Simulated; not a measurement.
`C[O][GeH]([OH])[Cl]`. Charge 0, multiplicity 1.

Cartesian coordinates in Å:
```
C 0.8889 -0.3277 -1.3646
O -0.1507 0.3708 -0.7106
Ge -0.3077 0.3321 1.0396
O -1.8459 1.0792 1.4112
Cl -0.3023 -1.7379 1.6325
H 1.8767 0.0659 -1.0965
H 0.7477 -0.1954 -2.4387
H 0.8645 -1.3987 -1.1380
H 0.7912 1.0714 1.7981
H -2.5623 0.7404 0.8670
```

(1) What are the harmonic wavenumbers in cm⁻¹ at PBE0-D4/def2-TZVP (finite differences of forces, unscaled)? (An estimate is asked.)

(2) Is this a minimum?

(3) Give the ideal-gas thermochemistry at 298.15 K and 1 bar (rigid rotor, harmonic oscillator; point group C1, symmetry number 1).

(4) Rotational constants (cm⁻¹)?

## Answers

(1) Computed: 68, 107, 131, 166, 238, 240, 305, 419, 654, 698, 718, 756, 945, 1120, 1180, 1201, 1476, 1495, 1498, 2210, 3015, 3081, 3122, 3883.

(2) Yes, all 24 modes are real.

(3) Zero-point energy 171.8 kJ/mol; H(298) − E = 195.1 kJ/mol; entropy 373.2 J/(mol·K), of which translation 171.9, rotation 116.2, vibration 85.1; G(298) − E = 83.8 kJ/mol. Modes under 100 cm⁻¹ are hindered rotations or soft bends, so the harmonic entropy is rough.

(4) 0.09806, 0.08293, 0.05054.

Wall times of runs on this molecule (10 atoms): PBE0-D4/def2-TZVP relaxation, 48 s; PBE0-D4/def2-TZVP vibrational analysis, 3.1 min. They ran on 4 threads of Intel Xeon Platinum 8259CL. The hosts were shared, so the times are rough. The program was a development build.
